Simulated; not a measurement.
Values are calculated unless marked as measured or tabulated.
Problem. Species: Bk4+. Configuration: [Rn] 5f7. Code: a radial shooting solver on a logarithmic mesh with Libxc functionals. Model: scalar-relativistic Kohn-Sham, Slater X-alpha with alpha = 0.657, spin-polarised, spherical densities, point nucleus; open shells are filled with parallel spins first (spin-orbit coupling, left out, can overturn this in heavy ions). Some entries of the table are withheld. Estimate them.

orbital  occ.  eigenvalue (eV)  <r> (bohr)  r(max) (bohr)
1s down     1        -132301.0     0.01258       0.007341
1s up       1        -132301.0     0.01258       0.007341
2s up       1        -25283.92     0.05279        0.04439
2s down     1        -25283.87     0.05279        0.04439
2p up       3        -20572.82     0.05001        0.03859
2p down     3        -20572.77     0.05001        0.03859
3s up       1        -6522.738      0.1364         0.1262
3s down     1        -6521.808      0.1364         0.1261
3p up       3        -5232.923      0.1420         0.1304
3p down     3        -5231.952      0.1420         0.1304
3d up       5        -4210.527      0.1295         0.1068
3d down     5        -4209.739      0.1295         0.1068
4s up       1        -1743.830      0.2938         0.2801
4s down     1        -1743.134      0.2938         0.2801
4p up       3        -1323.880      0.3191         0.3023
4p down     3        -1323.230      0.3191         0.3024
4d up       5        -935.3248      0.3301         0.3049
4d down     5        -934.6044      0.3301         0.3049
4f up       7        -534.7804      0.3217         0.2617
4f down     7        -533.7782      0.3215         0.2618
5s up       1        -431.6518      0.6007         0.5738
5s down     1        -428.4446      0.5992         0.5728
5p up       3        -298.3013      0.6796         0.6412
5p down     3        -294.2851      0.6775         0.6396
5d up       5        -167.3393      0.7870         0.7179
5d down     5        -162.6689      0.7846         0.7153
6s up       1              (1)       1.290          1.195
6s down     1              (2)       1.304          1.200
6p up       3         -64.1777         (3)          1.425
6p down     3         -60.9314         (4)          1.441
5f up       7         -47.6085       1.109         0.8845
5f down     0         -42.9466       1.134         0.8826

Solution. 
(1) 6s up eigenvalue (eV): -97.6654
(2) 6s down eigenvalue (eV): -93.3382
(3) 6p up <r> (bohr): 1.571
(4) 6p down <r> (bohr): 1.601

Cost: the run behind this took 0.38 s on one thread (processor not recorded).
